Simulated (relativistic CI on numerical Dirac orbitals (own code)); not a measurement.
Energy levels of Db87+

Method of calculation: Dirac-Coulomb-Breit CI, separate exchange-only KLI orbitals for each configuration, a model potential for QED, unscaled Slater integrals (own radial code, finite nucleus).

CI space (outside the closed core [Ne]): 3s²3p⁶, 3s²3p⁵3d, 3s3p⁶3d, 3s²3p⁵4s, 3s²3p⁵4p, 3s²3p⁵4d, 3s²3p⁵4f, 3s3p⁶4s, 3p⁶3d², 3p⁵3d³, 3p⁵3d²4s, 3p⁵3d²4p, 3p⁵3d²4d, 3p⁵3d²4f, 3p⁶3d4s, 3p⁵3d4s², 3p⁵3d4s4p, 3p⁵3d4s4d, 3p⁵3d4s4f. Double excitations out of closed p, d and f shells are left out; levels of such configurations are missing from the list, as are those of other unlisted configurations, and high levels can miss mixing partners.

```tsv
No.	Configuration	Term	J	E (eV)	%	Lifetime (s)	jj configuration (%)
1	3s²3p⁶	¹S	0	0.00	100		closed (100)
2	3s²3p⁵3d	³P°	0	377.69	100		3p3/2^3 3d3/2 (100)
3	3s²3p⁵3d	³P°	1	397.55	59	2.77e-11	3p3/2^3 3d3/2 (99)
4	3s²3p⁵3d	³F°	3	398.96	54	1.32e-01	3p3/2^3 3d3/2 (100)
5	3s²3p⁵3d	³D°	2	406.81	53	1.70e-04	3p3/2^3 3d3/2 (100)
6	3s²3p⁵3d	³F°	4	781.58	100	3.22e-09	3p3/2^3 3d5/2 (100)
7	3s²3p⁵3d	¹D°	2	791.33	47	2.95e-09	3p3/2^3 3d5/2 (100)
8	3s²3p⁵3d	³D°	3	808.16	71	2.80e-09	3p3/2^3 3d5/2 (100)
9	3s²3p⁵3d	¹P°	1	854.11	59	1.69e-13	3p3/2^3 3d5/2 (99)
10	3s²3p⁵3d	³F°	2	2424.71	74	1.27e-11	3p1/2 3p3/2^4 3d3/2 (100)
11	3s²3p⁵3d	³D°	1	2485.71	48	1.23e-14	3p1/2 3p3/2^4 3d3/2 (100)
12	3s3p⁶3d	³D	1	2816.85	100	7.39e-15	3s 3d3/2 (100)
13	3s²3p⁵3d	³P°	2	2822.93	47	1.25e-11	3p1/2 3p3/2^4 3d5/2 (100)
14	3s3p⁶3d	³D	2	2829.02	64	7.27e-15	3s 3d3/2 (100)
15	3s²3p⁵3d	³F°	3	2830.38	44	1.25e-11	3p1/2 3p3/2^4 3d5/2 (100)
16	3s3p⁶3d	³D	3	3210.22	100	7.33e-15	3s 3d5/2 (100)
17	3s3p⁶3d	¹D	2	3233.99	64	7.38e-15	3s 3d5/2 (100)
18	3s²3p⁵4s	³P°	2	5099.69	100	1.51e-12	3p3/2^3 4s (100)
19	3s²3p⁵4s	¹P°	1	5106.42	66	4.88e-15	3p3/2^3 4s (100)
20	3s²3p⁵4p	³P	1	5249.06	50	8.57e-15	3p3/2^3 4p1/2 (100)
21	3s²3p⁵4p	³D	2	5251.16	50	8.57e-15	3p3/2^3 4p1/2 (100)
22	3p⁶3d²	³F	2	5659.74	69		3d3/2^2 (100)
23	3p⁶3d²	³P	0	5701.31	63		3d3/2^2 (100)
24	3s²3p⁵4p	¹P	1	6042.21	56	1.50e-14	3p3/2^3 4p3/2 (100)
25	3s²3p⁵4p	³D	3	6042.32	100	1.49e-14	3p3/2^3 4p3/2 (100)
26	3p⁵3d³	³D°	2	6043.99	28		3p3/2^3 3d3/2^3 (100)
27	3p⁶3d²	³F	3	6047.41	100		3d3/2 3d5/2 (100)
28	3s²3p⁵4p	³P	2	6052.09	67	1.46e-14	3p3/2^3 4p3/2 (100)
29	3p⁵3d³	³P°	1	6056.32	25		3p3/2^3 3d3/2^3 (99)
30	3p⁵3d³	³F°	3	6058.82	26		3p3/2^3 3d3/2^3 (100)
31	3p⁵3d³	³P°	0	6059.78	53		3p3/2^3 3d3/2^3 (100)
32	3p⁶3d²	³P	2	6064.52	50		3d3/2 3d5/2 (100)
33	3p⁶3d²	¹G	4	6068.65	77		3d3/2 3d5/2 (100)
34	3p⁶3d²	³P	1	6074.54	100		3d3/2 3d5/2 (100)
35	3s²3p⁵4p	¹S	0	6086.39	65	1.62e-14	3p3/2^3 4p3/2 (100)
36	3s²3p⁵4d	³P°	0	6217.15	100	6.49e-14	3p3/2^3 4d3/2 (100)
37	3s²3p⁵4d	³P°	1	6224.72	57	9.34e-15	3p3/2^3 4d3/2 (100)
38	3s²3p⁵4d	³F°	3	6224.87	53	6.49e-14	3p3/2^3 4d3/2 (100)
39	3s²3p⁵4d	³D°	2	6231.35	54	6.39e-14	3p3/2^3 4d3/2 (100)
40	3s²3p⁵4d	³F°	4	6381.06	100	6.60e-13	3p3/2^3 4d5/2 (100)
41	3s²3p⁵4d	¹D°	2	6385.56	47	6.39e-13	3p3/2^3 4d5/2 (100)
42	3s²3p⁵4d	¹P°	1	6386.07	61	1.04e-15	3p3/2^3 4d5/2 (100)
43	3s²3p⁵4d	³D°	3	6391.13	71	6.44e-13	3p3/2^3 4d5/2 (100)
44	3p⁵3d³	⁵F°	3	6415.80	37		3p3/2^3 3d3/2^2 3d5/2 (100)
45	3p⁵3d³	⁵G°	4	6423.95	33		3p3/2^3 3d3/2^2 3d5/2 (100)
46	3p⁵3d³	³P°	2	6427.50	22		3p3/2^3 3d3/2^2 3d5/2 (100)
47	3p⁵3d³	³H°	6	6432.53	41		3p3/2^3 3d3/2^2 3d5/2 (100)
48	3p⁵3d³	⁵D°	2	6434.53	38		3p3/2^3 3d3/2^2 3d5/2 (99)
49	3p⁵3d³	³G°	5	6434.95	34		3p3/2^3 3d3/2^2 3d5/2 (100)
50	3p⁵3d³	⁵D°	1	6435.62	39		3p3/2^3 3d3/2^2 3d5/2 (100)
51	3p⁵3d³	³G°	3	6438.53	42		3p3/2^3 3d3/2^2 3d5/2 (100)
52	3p⁵3d³	³H°	4	6438.68	26		3p3/2^3 3d3/2^2 3d5/2 (100)
53	3p⁵3d³	⁵D°	0	6439.35	42		3p3/2^3 3d3/2^2 3d5/2 (99)
54	3p⁶3d²	³F	4	6447.60	77		3d5/2^2 (100)
55	3p⁵3d³	³G°	4	6448.27	37		3p3/2^3 3d3/2^2 3d5/2 (100)
56	3p⁵3d³	³D°	2	6452.65	34		3p3/2^3 3d3/2^2 3d5/2 (100)
57	3p⁵3d³	³S°	1	6454.76	31		3p3/2^3 3d3/2^2 3d5/2 (100)
58	3p⁵3d³	³G°	3	6455.93	27		3p3/2^3 3d3/2^2 3d5/2 (99)
59	3p⁵3d³	¹H°	5	6459.39	33		3p3/2^3 3d3/2^2 3d5/2 (100)
60	3p⁶3d²	¹D	2	6463.78	48		3d5/2^2 (100)
61	3p⁵3d³	³F°	4	6484.06	48		3p3/2^3 3d3/2^2 3d5/2 (100)
62	3p⁵3d³	³P°	2	6491.04	26		3p3/2^3 3d3/2^2 3d5/2 (100)
63	3p⁵3d³	³G°	3	6502.15	50		3p3/2^3 3d3/2^2 3d5/2 (99)
64	3p⁵3d³	³D°	1	6502.23	47		3p3/2^3 3d3/2^2 3d5/2 (99)
65	3p⁶3d²	¹S	0	6503.20	63		3d5/2^2 (100)
66	3p⁵3d³	³F°	2	6505.99	46		3p3/2^3 3d3/2^2 3d5/2 (100)
67	3p⁵3d³	³D°	3	6509.16	42		3p3/2^3 3d3/2^2 3d5/2 (100)
68	3s²3p⁵4f	³D	1	6517.27	100	9.49e-16	3p3/2^3 4f5/2 (100)
69	3s²3p⁵4f	³G	4	6526.72	54	9.76e-16	3p3/2^3 4f5/2 (100)
70	3s²3p⁵4f	³D	2	6530.19	53	9.62e-16	3p3/2^3 4f5/2 (97)
```

Energies count from the lowest computed level; ° marks odd parity; lifetimes are radiative, by E1, M1, E2, M2, E3 decay to levels of this space only; some are left blank where a channel outside the calculation adds to the decay or the decay crosses a small, uncertain gap. Filled j subshells are mostly left out of the jj labels.

The mean weight of the leading LS term, summed over parents, in these 70 levels is 58 %, and that of the leading jj configuration (from the same eigenvectors) 100 %, so jj coupling describes them better and the LS labels are nominal.

At this charge energies of transitions that change n are usually good to better than 1 %, and those within a shell (Δn = 0) to a few per cent.

LS names give the leading component of a level, which can be under half, so a name can repeat, a term be missing and a line seem to break the LS rules.

Timing: the calculation behind this took 2.4 s of wall time on one thread of Intel Xeon Platinum 8259CL (Skylake/Cascade Lake). The host was shared, so the time is rough.
